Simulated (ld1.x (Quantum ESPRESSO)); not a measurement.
## Er (Z = 68): TM pseudisation with PBEsol, scalar-relativistic reference atom.

- Element: Er (Z = 68)
- Generator: ld1.x (Quantum ESPRESSO) 7.5
- Type: norm-conserving Troullier–Martins (Kleinman–Bylander form)
- Functional: PBEsol
- Relativity: scalar-relativistic
- Frozen core: [Kr] 4d10
- Valence charge: 22
- Reference configuration: 4f12 5s2 5p6 5d0 6s1.75 6p0 (charge +0.25)
- Partial waves: 5p (bound): rc 1.85 bohr; 5d (bound, empty): rc 2.15 bohr; 4f (bound): rc 0.75 bohr; 5s (bound): rc 1.70 bohr
- Local potential: the s channel
- Core correction: none

Occupied shells without a wave of their own: 6s. They enter only through the test configuration that unscreens the potential.

All-electron outer shells of the reference configuration (PBEsol, scalar-relativistic, ld1.x):

```
shell  level (eV)  outermost node (bohr)  outermost maximum (bohr)
   4p     -315.75                   0.27                      0.49
   4d     -166.75                   0.25                      0.51
   5s      -53.45                   0.60                      1.11
   5p      -27.96                   0.65                      1.28
   6s       -5.09                   1.52                      3.30
   4f       -4.71                      –                      0.51
   5d       -2.25                   0.73                      2.08
   6p       -2.13                   1.86                      4.51
```

Question: Does the generator finish with these settings?

Answer: Yes, a potential is produced.

Question: Tests: 4f12 5s2 5p6 5d0 6s2 6p0; 4f12 5s2 5p6 5d0 6s1 6p0; 4f12 5s2 5p6 5d0 6s0 6p0; 4f12 5s1 5p6 5d0 6s2 6p0; 4f12 5s2 5p6 5d0 6s0 6p2; 4f12 5s2 5p6 5d0 6s1 6p1; 4f11 5s2 5p6 5d0 6s2 6p0. Which has the largest error in its energy relative to the reference configuration, and how large is it?

Answer: 4f12 5s2 5p6 5d0 6s0 6p0, with -933 meV (all-electron minus pseudo) on +17.12 eV.

A Bessel basis up to 400 Ry misses an occupied level by 0.05 Ry, so cutoffs and ghosts were not judged. The potential misses its own reference levels by up to 0.3 eV.

Timing: the run behind this took 8.2 s (wall time) on one thread (processor not recorded).
